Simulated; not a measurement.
Dy II, configuration [Xe] 4f10 6s1. Method: scalar-relativistic Kohn-Sham, PBE, spin-polarised, spherical densities, finite nucleus; open shells are filled with parallel spins first (spin-orbit coupling, left out, can overturn this in heavy ions); Fermi nuclear charge, rms radius 5.2218 fm; computed with a radial shooting solver on a logarithmic mesh with Libxc functionals.

Local quantities along the radius. ELF = 1/(1 + alpha^2) is the electron localisation function; alpha = (tau - tau_W)/tau_unif compares the Pauli kinetic energy density with that of the uniform gas (summed over spins); 4 pi r^2 rho is in e/bohr; -r V(r) is the screened charge that the Kohn-Sham potential of spin up presents (atomic units); s = |grad rho|/(2 (3 pi^2)^(1/3) rho^(4/3)) is the reduced gradient. tau is taken from the large components.

r (bohr)     ELF    alpha  4 pi r^2 rho  -r V(r)       s
0.0007612  0.999  0.02354         2.998    65.77  0.9861
0.001032   0.999  0.02387         4.931    65.66  0.8363
0.001409   0.999  0.02495         8.105    65.51  0.7238
0.00191    0.999  0.02700         12.92    65.31  0.6465
0.002589   0.999  0.03056         20.12    65.04  0.5950
0.003508   0.999  0.03660         30.33    64.69  0.5656
0.004793   0.998  0.04747         44.19    64.19  0.5563
0.006496   0.996  0.06712         60.12    63.55  0.5671
0.008804   0.989   0.1066         75.71    62.70  0.5987
0.01203    0.962   0.1986         86.56    61.57  0.6525
0.0163     0.850   0.4198         87.86    60.15  0.7111
0.02209    0.544   0.9157         81.54    58.35  0.7065
0.02994    0.330    1.425         78.66    56.09  0.5190
0.0409     0.462    1.079         92.20    53.28  0.2993
0.05543    0.708   0.6416         113.6    49.98  0.3145
0.07513    0.701   0.6524         114.4    46.06  0.4459
0.1026     0.398    1.229         93.07    41.41  0.4593
0.1391     0.431    1.149         93.36    36.42  0.2299
0.1885     0.722   0.6203         104.5    31.15  0.3078
0.2555     0.578   0.8538         73.65    25.71  0.5625
0.349      0.242    1.770         45.79    20.17  0.3194
0.473      0.661   0.7163         54.54    15.17  0.2136
0.6411     0.659   0.7200         43.20    10.68  0.4749
0.8758     0.353    1.353         21.09    7.178  0.6048
1.187      0.446    1.114         12.64    4.868  0.5121
1.609      0.587   0.8391         7.247    3.341  0.7538
2.18       0.308    1.500         2.613    2.392   1.265
2.979      0.134    2.541        0.7758    1.896   1.504
4.037      0.524   0.9540        0.3266    1.693   1.708
5.471      0.853   0.4157       0.09633    1.483   3.385
7.474      0.798   0.5038       0.01081    1.372   9.560
10.13      0.148    2.402     0.0003406    1.144   39.61

On this mesh the ELF has minima near r = 0.030, 0.12, 0.35, 1.0, 3.0 bohr, which separate the shells, and maxima near 0.065 (0.74), 0.22 (0.73), 0.55 (0.72), 1.6 (0.59), 6.4 (0.87).

Cost: the calculation behind this took 0.4 s (wall time) on one thread (processor not recorded).
